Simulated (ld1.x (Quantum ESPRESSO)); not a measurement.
Scattering properties, ultrasoft potential for lanthanum

| Quantity | Value |
| --- | --- |
| Element | lanthanum (La) |
| Generator | ld1.x (Quantum ESPRESSO) 7.5 |
| Type | ultrasoft |
| Functional | LDA (PZ) |
| Relativity | scalar-relativistic |
| Frozen core | [Kr] 4d10 5s2 |
| Valence charge | 9 |
| Reference configuration | 4f0 5p6 5d0 6s0 6p0 (charge +3) |
| Partial waves | 6s (bound, empty): rcut 3.55, rcutus 3.75 bohr; 6s channel at 1.15 Ry: rcut 3.55, rcutus 3.75 bohr; 5p (bound): rcut 2.65, rcutus 2.90 bohr; 6p (bound, empty): rcut 2.65, rcutus 2.90 bohr; 5d (bound, empty): rcut 2.05, rcutus 2.60 bohr; 5d channel at 1.65 Ry: rcut 2.05, rcutus 2.60 bohr; 4f (bound, empty): rcut 1.25, rcutus 1.70 bohr; 4f channel at -1.45 Ry: rcut 1.25, rcutus 1.70 bohr |
| Local potential | all-electron potential smoothed inside 2.15 bohr (lloc = -1) |
| Core correction | none |
| Augmentation charge | PSQ, inside the norm-conserving radii |

The phase is arctan(r·u′/u) with u = r·R(r), unwrapped; energies in Ry, scanned from -5 to 5 Ry. A pole is an energy at which the radial function vanishes at the test radius. The pseudo phase is shifted by a multiple of π to meet the all-electron one at the reference energy, and phase errors are pseudo minus all-electron; the curves can meet again beyond the range given. Levels narrower than the energy grid can be missing from the lists of poles. n/a: not evaluated, since a narrow level or a reset projector energy made the automatic matching unsafe.

**Question.** For each channel, where are the poles, and over which energies does the pseudopotential scatter like the atom?

**Answer.**

| channel | radius (bohr) | reference energy (Ry) | poles, all-electron | poles, pseudo | unbroken range about the reference energy with phases within 0.05 rad | phase error 1 Ry above the reference energy (rad) |
| --- | --- | --- | --- | --- | --- | --- |
| s | 4.06 | -1.49 | -0.85, 3.11 | -0.86, 2.52, 4.04 | n/a | n/a |
| p | 4.06 | -1.16 | -3.28, -0.14, 4.00 | -3.28, -0.14, 4.16 | below 1.6 | +0.000 |
| d | 4.06 | -1.73 | -1.60, 1.20 | -1.60, 1.20 | below 3.0 | +0.002 |
| f | 4.06 | -2.03 | 0.18, 3.20 | 0.18, 3.25 | n/a | n/a |

Note: ghost state, extra bound levels that the all-electron valence spectrum of the same l lacks: s at -137.8 eV (p not tested). A true bound ghost makes a file unfit for plane-wave use. Its overlap operator is not positive definite in a basis up to 400 Ry (lowest eigenvalue p -0.05), so the file is unfit for use: the generalised eigenproblem breaks down once the basis is large enough, and its test numbers describe a broken file.

Phases in the d channel:

```tsv
E (Ry)	all-electron	pseudo
-5.00	1.442	1.442
-4.48	1.431	1.431
-3.96	1.418	1.418
-3.44	1.398	1.398
-2.92	1.368	1.368
-2.40	1.304	1.304
-1.88	0.667	0.667
-1.36	-1.726	-1.726
-0.84	-1.945	-1.944
-0.32	-2.953	-2.940
0.20	-4.411	-4.409
0.72	-4.629	-4.628
1.24	-4.718	-4.718
1.76	-4.785	-4.785
2.28	-4.873	-4.872
2.80	-5.107	-5.096
3.32	-6.967	-6.846
3.84	-7.637	-7.614
4.36	-7.755	-7.742
4.88	-7.809	-7.797
```

The calculation behind this needed 1.1 s of wall time on one thread (processor not recorded).
